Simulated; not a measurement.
Input:
A basis named .json is the Basis Set Exchange file of that set.

Input:
```yaml
crystal:
  periodic: [false, false, false]
  atoms:
    - {symbol: Hg, position_ang: [0.00000000, 0.00000000, 0.00000000]}
    - {symbol: Br, position_ang: [0.00000000, 0.00000000, 2.42485796]}
    - {symbol: Br, position_ang: [-0.00000000, -0.00000000, -2.42485796]}
basis:
  gaussian:
    orbitals: def2-TZVPPD.json
hamiltonian:
  xc: hf
total_charge: -1
magnetization: {spin_polarized: true, initial_magnetization: 1}
```

Problem. What final total energy does it print?

Solution. -5297.44965 Eh (HF/def2-TZVPPD). The basis has 176 functions.

This state (charge -1, doublet) is run at the relaxed geometry of the species with charge 0 and multiplicity 1.
